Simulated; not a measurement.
Ideal-gas functions of `N#[C][GeH]([Cl])[Cl]` at 298.15 K and 1 bar, from a frequency run at PBE0-D4/def2-TZVP.

Molar mass 170.54 g/mol, point group Cs (symmetry number 1), electronic degeneracy 1, moments of inertia 244.344, 250.261, 432.442 u Å². Harmonic wavenumbers (cm⁻¹, unscaled): 98, 122, 151, 323, 338, 435, 461, 500, 711, 716, 2229, 2339.

Use S(trans) = R[1.5 ln M + 2.5 ln T − 1.1517]; rotational temperatures θ = 24.2544 K / I; S(rot) = R[ln(√π/σ · √(T³/θAθBθC)) + 1.5]; for each mode x = 1.438777 ν̃/T, S = R[x/(eˣ − 1) − ln(1 − e⁻ˣ)] and H = RT x/(eˣ − 1); 1 cm⁻¹ = 0.0119627 kJ/mol; R = 8.31446 J/(mol·K).

**Question.** By hand: the entropy, in J/(mol·K).

**Answer.** Translation 172.9. Rotation: θ = 0.0993, 0.0969, 0.0561 K, giving 119.6. Vibration, mode by mode: 14.62, 12.84, 11.13, 5.42, 5.11, 3.52, 3.19, 2.75, 1.23, 1.20, 0.00, 0.00, in all 61.0. Electronic 0.0. Sum 353.5 J/(mol·K).

**Question.** By hand: H − E and G − E in kJ/mol, counted from the electronic energy.

**Answer.** Zero-point energy ½ × 8423 × 0.0119627 = 50.4; thermal vibration 10.0; translation, rotation and pV give 4 RT = 9.9. H − E = 70.3 kJ/mol, and G − E = 70.3 − 298.15 × 353.5/1000 = -35.1 kJ/mol.

Vibration gives 17 % of the entropy, 27.5 J/(mol·K) of it from the modes under 150 cm⁻¹: soft modes count most, and the harmonic formula is weakest for them.

Wall times of runs on this molecule (6 atoms): PBE0-D4/def2-TZVP relaxation, 7.5 s; PBE0-D4/def2-TZVP vibrational analysis, 34 s. They ran on 4 threads of AMD EPYC 9R45. The hosts were shared with other jobs. The program was a development build.
